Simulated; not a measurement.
Start from `[OH][W]([OH])([OH])([F])=[S]` and change one atom or group to get `C[O][W]([OH])([OH])([OH])=[S]`.

PBE0-D4/def2-TZVP geometries, multiplicity 1. Each molecule was computed in one conformer, which needn't be the lowest.

Elements past krypton have def2 core potentials.

| property | `[OH][W]([OH])([OH])([F])=[S]` |
| --- | --- |
| HOMO–LUMO gap (ωB97M-V/def2-TZVPP) / eV | 9.50 |
| HOMO energy (PBE/def2-TZVPP) / eV | -6.64 |
| HOMO energy (PBE0/def2-TZVPP) / eV | -7.94 |
| size of the dipole moment (ωB97M-V/def2-TZVPP) / D | 2.66 |
| HOMO–LUMO gap (B3LYP/def2-TZVPP) / eV | 4.73 |
| LUMO energy (PBE/def2-TZVPP) / eV | -3.51 |

(1) What does the change do to each property? (Estimate.)

## Answers

(1) The program gave:
| property | `C[O][W]([OH])([OH])([OH])=[S]` | shift |
| --- | --- | --- |
| HOMO–LUMO gap (ωB97M-V/def2-TZVPP) / eV | 9.35 | -0.15 |
| HOMO energy (PBE/def2-TZVPP) / eV | -6.21 | 0.43 |
| HOMO energy (PBE0/def2-TZVPP) / eV | -7.49 | 0.45 |
| size of the dipole moment (ωB97M-V/def2-TZVPP) / D | 2.84 | 0.18 |
| HOMO–LUMO gap (B3LYP/def2-TZVPP) / eV | 4.62 | -0.11 |
| LUMO energy (PBE/def2-TZVPP) / eV | -3.19 | 0.32 |

With PBE0 the HOMO rises by 0.45 eV and the LUMO rises by 0.33 eV, so the gap narrows by about 0.12 eV. PBE moves the HOMO by 0.43 eV and ωB97M-V by 0.43 eV. The zero-point energy changes by 105.6 kJ/mol with +12 modes. Dipoles are sizes alone; their direction can turn.

B3LYP here is the variant with VWN-RPA as its local correlation; programs differ in this.

Wall-clock times of runs on species here (9 to 13 atoms): PBE0-D4/def2-TZVPP single point (2 runs), 3.6 to 4.6 s each on 3 to 4 threads, plus one NVIDIA H100 GPU for one of the runs; PBE0-D4/def2-TZVP vibrational analysis (2 runs), 58 s to 3.6 min each on 3 to 4 threads, plus one NVIDIA H100 GPU for one of the runs. The processor was Intel Xeon Platinum 8259CL (where recorded). Some hosts and some GPUs were shared, so the times are rough. The program was a development build.
